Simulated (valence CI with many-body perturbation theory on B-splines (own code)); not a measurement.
Values are calculated unless marked as measured or tabulated.
## Hyperfine factors and g values of Cm LXVI

Level of theory: valence CI with perturbative core correlation (CI+MBPT): three valence electrons over a frozen Dirac-Fock core [Ar] 3d10, a basis of 11 s, 11 p, 10 d, 8 f, 5 g, 2 h functions for each j, with the one-electron correlation potential Σ1, the two-electron term Σ2, the three-electron term Σ3, Breit, model QED; selected CI, second order for the rest, scaled by the run's own slope (own B-spline code, finite nucleus).

The last digits are not significant, and no measured levels were compared; by estimate large intervals hold to a few tenths of a per cent, small ones and those within an open d or f shell to about a per cent.

A/g_I is the dipole constant over the nuclear g factor μ/I (μ in nuclear magnetons, uniformly magnetised nucleus), B/Q the quadrupole constant per barn. Both hold the static response of the core; the bare values leave it out. Large factors of s and p1/2 electrons are usually good to 5 to 10 %; those of open d and f shells near neutrality can be off by tens of per cent, and small factors of p3/2, d and f electrons come from cancelling terms and can be off by a factor of two or in sign, in half-filled shells by more. B is blank for J = 1/2, where it vanishes, and for nearly pure S terms. Energies count from the lowest level.

Levels are named by their leading jj configuration (3d3/2^4 stands for four electrons in 3d with j = 3/2), which in mixed levels can hold well under half, so a name can repeat and another be missing. Letters in brackets count levels of one name in rising energy.

| Level | E (× 10³ cm⁻¹) | g | A/g_I (MHz) | A/g_I bare | B/Q (MHz/b) | B/Q bare |
| --- | --- | --- | --- | --- | --- | --- |
| (4s^2 4p1/2) J=1/2 | 0.00 | 0.651 | 2600000 | 2530000 |  |  |
| (4s 4p1/2^2) J=1/2 | 1291.2 | 2.063 | 7140000 | 6950000 |  |  |
| (4s^2 4p3/2) J=3/2 | 3219.0 | 1.324 | 169000 | 163000 | 369000 | 360000 |
| (4s 4p1/2 4p3/2) J=3/2 [a] | 4341.3 | 1.626 | 1470000 | 1430000 | 301000 | 294000 |
| (4s 4p1/2 4p3/2) J=5/2 | 4445.0 | 1.332 | 2040000 | 1990000 | 319000 | 311000 |
| (4s 4p1/2 4p3/2) J=3/2 [b] | 4579.9 | 1.007 | 143000 | 139000 | 184000 | 180000 |
| (4s 4p1/2 4p3/2) J=1/2 | 4600.8 | 1.289 | -2930000 | -2860000 |  |  |
| (4s^2 4d3/2) J=3/2 | 5186.6 | 0.801 | 64000 | 64900 | 68400 | 67900 |
| (4s^2 4d5/2) J=5/2 | 5813.9 | 1.194 | 50800 | 51000 | 67600 | 66700 |
| (4p1/2^2 4p3/2) J=3/2 | 5862.6 | 1.312 | 187000 | 181000 | 348000 | 339000 |
| (4s 4p1/2 4d3/2) J=3/2 [a] | 6209.6 | 0.511 | -600000 | -583000 | 68500 | 67700 |
| (4s 4p1/2 4d3/2) J=5/2 | 6308.2 | 1.017 | 1980000 | 1930000 | 42500 | 42600 |
| (4s 4p1/2 4d3/2) J=1/2 | 6460.2 | 0.418 | -3100000 | -3010000 |  |  |
| (4s 4p1/2 4d3/2) J=3/2 [b] | 6489.2 | 1.250 | 1940000 | 1900000 | 45800 | 45100 |
| (4s 4p1/2 4d5/2) J=5/2 [a] | 6951.4 | 1.358 | 661000 | 646000 | 66600 | 65600 |
| (4s 4p1/2 4d5/2) J=7/2 | 7030.4 | 1.234 | 1400000 | 1370000 | 29500 | 29500 |
| (4s 4p1/2 4d5/2) J=5/2 [b] | 7099.4 | 1.032 | -19800 | -17100 | 72300 | 71100 |
| (4s 4p1/2 4d5/2) J=3/2 | 7118.2 | 1.113 | -1810000 | -1760000 | 33600 | 33300 |
| (4s 4p3/2^2) J=5/2 | 7617.8 | 1.443 | 1570000 | 1530000 | 55800 | 54600 |
| (4p1/2^2 4d3/2) J=3/2 | 7691.9 | 0.782 | 84600 | 82900 | 67800 | 67300 |
| (4s^2 4f5/2) J=5/2 | 7814.1 | 0.849 | 12300 | 14200 | 23300 | 21200 |
| (4s 4p3/2^2) J=1/2 | 7814.8 | 1.951 | 7170000 | 6990000 |  |  |
| (4s 4p3/2^2) J=3/2 | 7851.2 | 1.192 | -1220000 | -1190000 | -43500 | -42500 |
| (4s^2 4f7/2) J=7/2 | 8020.2 | 1.136 | 24500 | 25400 | 23400 | 20000 |
| (4p1/2^2 4d5/2) J=5/2 | 8416.6 | 1.189 | 2760 | 6240 | 56600 | 55800 |
| (4s 4p1/2 4f5/2) J=5/2 [a] | 8942.4 | 0.704 | -417000 | -405000 | 20100 | 18000 |
| (4s 4p1/2 4f5/2) J=7/2 | 9024.2 | 0.995 | 1370000 | 1330000 | -10400 | -11700 |
| (4p1/2 4p3/2^2) J=3/2 | 9032.4 | 1.445 | -295000 | -288000 | 15500 | 15200 |
| (4p1/2 4p3/2^2) J=5/2 | 9047.1 | 1.181 | 688000 | 669000 | 14000 | 13700 |
| (4s 4p1/2 4f5/2) J=5/2 [b] | 9077.1 | 1.060 | 955000 | 932000 | 42900 | 40800 |
| (4s 4p1/2 4f5/2) J=3/2 | 9083.0 | 0.645 | -1910000 | -1860000 | -350 | -1220 |
| (4p1/2 4p3/2^2) J=1/2 | 9141.3 | 0.656 | 2610000 | 2540000 |  |  |
| (4s 4p1/2 4f7/2) J=7/2 [a] | 9165.8 | 1.220 | 324000 | 318000 | 16100 | 12900 |
| (4s 4p1/2 4f7/2) J=9/2 | 9250.2 | 1.182 | 1090000 | 1060000 | -21800 | -24100 |
| (4s 4p1/2 4f7/2) J=7/2 [b] | 9278.7 | 1.055 | 38300 | 39300 | 49200 | 45600 |
| (4s 4p1/2 4f7/2) J=5/2 | 9296.0 | 1.062 | -1300000 | -1260000 | -1270 | -3340 |
| (4s 4p3/2 4d3/2) J=3/2 [a] | 9528.1 | 1.281 | 793000 | 772000 | -2900 | -3480 |
| (4s 4p3/2 4d3/2) J=1/2 [a] | 9530.3 | 2.229 | 3410000 | 3320000 |  |  |
| (4s 4p3/2 4d3/2) J=5/2 [a] | 9534.2 | 1.229 | 1000000 | 977000 | 144000 | 140000 |
| (4s 4p3/2 4d3/2) J=7/2 | 9580.1 | 1.220 | 1120000 | 1090000 | 409000 | 401000 |

Timing: the calculation behind this took 1.9 min (wall time) on one thread of Arm Neoverse V1. The host was shared with other jobs.
